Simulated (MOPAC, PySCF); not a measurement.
[W(Cl)4(CH3)2], neutral singlet in the gas phase. 

Cartesian coordinates (Å):
```xyz
13

W      0.0705     0.1105     0.0642
Cl     2.1420     0.6950    -0.8263
Cl    -0.5035     2.2738    -0.6085
Cl     1.2046    -0.7768     1.9050
Cl    -1.7077     0.1942     1.5666
C      0.5914    -1.8258    -0.7818
H      1.6252    -2.1047    -0.5130
H      0.4569    -1.8727    -1.8772
H     -0.1144    -2.5331    -0.2951
C     -1.5235    -0.3978    -1.3277
H     -2.3754     0.2956    -1.2169
H     -1.8682    -1.4429    -1.2319
H     -1.0647    -0.2534    -2.3296
```
Charge 0, multiplicity 1.

All levels are single points at this geometry (PBE-D3(BJ)/def2-SVP); Pople sets use spherical d functions. Orbital energies aren't observables, and empty levels follow the basis.

```tsv
level	HOMO (eV)	LUMO (eV)	gap (eV)	dipole (D)	vertical IE, Delta-SCF (eV)
B3LYP-D3(BJ)/def2-TZVP in PySCF	-8.16	-4.67	3.49	2.48	–
PBE-D3(BJ)/def2-TZVP in PySCF	-7.12	-5.16	1.96	2.19	–
TPSSh-D3(BJ)/def2-TZVP in PySCF	-7.72	-4.90	2.82	2.41	–
B3LYP/6-311+G** (LANL2DZ on W) in PySCF	-8.31	-5.07	3.24	2.78	–
B3LYP/6-31G* (LANL2DZ on W) in PySCF	-8.22	-4.99	3.24	3.02	10.07
B3LYP/LANL2DZ in PySCF	-8.47	-5.24	3.22	3.42	–
BP86/6-31G* (LANL2DZ on W) in PySCF	-7.28	-5.51	1.77	2.72	–
M06-2X/6-31G* (LANL2DZ on W) in PySCF	-9.75	-3.99	5.76	3.56	–
PBE/6-31G* (LANL2DZ on W) in PySCF	-7.18	-5.40	1.78	2.71	–
SVWN5/6-31G* (LANL2DZ on W) in PySCF	-7.28	-5.55	1.72	2.72	–
HF/6-31G* (LANL2DZ on W) in PySCF	-11.51	-1.66	9.85	4.35	–
PM6 in MOPAC	-8.49	-0.80	7.68	0.99	–
PM7 in MOPAC	-11.07	-2.19	8.88	1.73	–
```
